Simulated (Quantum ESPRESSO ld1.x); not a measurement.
Results of a calculation; reference values are marked as such.
All-electron atom: the uranium ion U42+ in [Kr] 4d10 5s2 5p2 (not the ground configuration). Code: ld1.x of Quantum ESPRESSO 7.5. Model: scalar-relativistic Kohn-Sham, LDA (Slater exchange, Perdew-Wang correlation), spin-polarised, spherical densities, point nucleus; open shells are filled with parallel spins first.

X-ray form factor f0, the Fourier transform of the density (f0(0) = 50):

| sin(theta)/lambda (1/angstrom) | f0 (electrons) |
|---|---|
| 0.05 | 49.928 |
| 0.1 | 49.712 |
| 0.15 | 49.357 |
| 0.2 | 48.868 |
| 0.25 | 48.253 |
| 0.3 | 47.522 |
| 0.4 | 45.761 |
| 0.5 | 43.686 |
| 0.6 | 41.406 |
| 0.8 | 36.638 |
| 1 | 32.099 |
| 1.25 | 27.236 |
| 1.5 | 23.373 |
| 2 | 18.039 |

Run time: the run behind this took 0.86 s on one thread (processor not recorded).
